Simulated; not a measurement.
Results of a calculation; reference values are marked as such.
Effect of the nuclear size on neutral francium, [Rn] 7s1. Code: a radial shooting solver on a logarithmic mesh with Libxc functionals. Model: Dirac Kohn-Sham, exchange-only LDA, spin-unpolarised, spherical densities, finite nucleus; Fermi nuclear charge, rms radius 5.6951 fm. The rms radius is varied about that value; shifts are against it.

| rms radius (fm) | total energy shift (eV) | density at nucleus (e/bohr^3) | 1s1/2 shift (meV) | 2s1/2 shift (meV) | 5p1/2 shift (meV) | 6s1/2 shift (meV) | 6p1/2 shift (meV) | 7s1/2 shift (meV) | 7p1/2 (empty) shift (meV) |
|---|---|---|---|---|---|---|---|---|---|
| 4.9035 | -57.5 | 4.383e+06 | -22600 | -3610 | 0.196 | -7.65 | 0.798 | -0.324 | 0.212 |
| 5.1541 | -39.8 | 4.276e+06 | -15600 | -2500 | 0.133 | -5.29 | 0.552 | -0.224 | 0.147 |
| 5.6951 | 0 | 4.069e+06 | 0.000 | 0.000 | 0.000 | 0.000 | 0.000 | 0.000 | 0.000 |
| 6.2247 | 40.8 | 3.893e+06 | 16100 | 2560 | -0.128 | 5.43 | -0.565 | 0.230 | -0.151 |
| 6.8626 | 92.4 | 3.708e+06 | 36300 | 5800 | -0.278 | 12.3 | -1.28 | 0.519 | -0.341 |

Slopes of the eigenvalues against <r^2> in GHz/fm^2, as finite differences over the two radii next to the reference (eigenvalue slopes, not the field-shift constants of lines): 1s1/2 629000, 2s1/2 100000, 5p1/2 -5.19, 6s1/2 213, 6p1/2 -22.2, 7s1/2 9.00, 7p1/2 (empty) -5.91.

Cost: 5 timed runs behind this took 0.16 to 0.18 s of wall time each (median 0.17 s), on one thread (processor not recorded).
